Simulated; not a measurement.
Input and output for `[InH2][BH]C1=CC1`.

```yaml
crystal:
  periodic: [false, false, false]
  atoms:
    - {symbol: In, position_ang: [-1.988774, -0.219415, -0.927513]}
    - {symbol: B, position_ang: [-0.471800, -0.813241, 0.398516]}
    - {symbol: C, position_ang: [0.276940, 0.276403, 1.091435]}
    - {symbol: C, position_ang: [1.367972, 0.913770, 0.984723]}
    - {symbol: C, position_ang: [1.424429, -0.064251, -0.109183]}
    - {symbol: H, position_ang: [-3.641999, -0.473349, -0.616892]}
    - {symbol: H, position_ang: [-1.838866, 0.841061, -2.290780]}
    - {symbol: H, position_ang: [-0.299537, -1.946590, 0.844396]}
    - {symbol: H, position_ang: [2.067619, 1.813392, 1.391046]}
    - {symbol: H, position_ang: [1.097480, 0.347929, -1.026551]}
    - {symbol: H, position_ang: [1.952914, -0.898813, -0.112065]}
basis:
  gaussian: {orbitals: x2c-TZVPPall}
hamiltonian: {xc: {name: revPBE}, dispersion: d3bjatm}
accuracy: high
```

```sh
$ dft run in.yaml --threads 4 --pin off --events-out ev --progress --plain --max-ram 10444MiB
```

Output, abridged:

```
Functional definition: revPBE
4754 factors; integrals over basis functions are off by at most 2.6e-8 eV
mean field evaluation 1: about -163897.4770 eV, gradient 6.8e1 eV
mean field evaluation 2: about -163829.2033 eV, gradient 1.5e2 eV
mean field evaluation 4: about -163908.8277 eV, gradient 1.5e1 eV
mean field evaluation 8: about -163909.4410 eV, gradient 2.4e-1 eV
mean field evaluation 16: about -163909.4323 eV, gradient 4.8e-4 eV
mean field -163909.43230830 eV, -6023.5605355266 hartree, gradient 5.9e-8 eV, S^2 0.000000; 0 other end points of the search recorded, 0 dependent functions left out
reference -163909.43231392 eV, -6023.5605357328 hartree; 39, 39 occupied and 229, 229 virtual orbitals, 4754 factors
Total energy: -163910.03138892 eV, -6023.5825513330 hartree
Relativity: scalar
```

Run time 18 s (4 threads of an Arm Neoverse V2 on a shared host); peak host memory 1.9 GiB.
